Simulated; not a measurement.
All-electron atom: Mg IV in 1s1.5 2s2 2p5.5 (fractional occupations, a model configuration).

Method: non-relativistic Kohn-Sham, TPSS, spin-polarised, spherical densities, point nucleus; open shells are filled with parallel spins first; meta-GGA in the generalised Kohn-Sham scheme; computed with a radial shooting solver on a logarithmic mesh with Libxc functionals.

Energy parts (hartree):
| part | energy |
|---|---|
| total | -173.50155 |
| kinetic | 173.19676 |
| electron-nucleus | -405.00554 |
| Hartree | 72.18842 |
| exchange-correlation | -13.88119 |

Orbitals (lengths in bohr, moments of r in powers of bohr; r(max) is where P^2 peaks):
1s up: occ. 1; eigenvalue (hartree) -50.65392; r(max) 0.08453
1s down: occ. 0.5; eigenvalue (hartree) -49.75350; r(max) 0.08486
2s up: occ. 1; eigenvalue (hartree) -4.94524; r(max) 0.5238
2s down: occ. 1; eigenvalue (hartree) -4.86092; r(max) 0.5276
2p up: occ. 3; eigenvalue (hartree) -3.74361; r(max) 0.4434
2p down: occ. 2.5; eigenvalue (hartree) -3.65851; r(max) 0.4483

The highest occupied level is 2p down at -99.553 eV. The spin density at the nucleus is 267.1 e/bohr^3 (1s 266.6, 2s 0.4), a Fermi contact field of 1.4e+04 T. Virial ratio -V/T = 2.00176. The density falls to 0.001 e/bohr^3 at r = 2.01 bohr.

The run behind this took 0.17 s of wall time on one thread of Arm Neoverse N1. The host was shared with other jobs, which can slow a run.
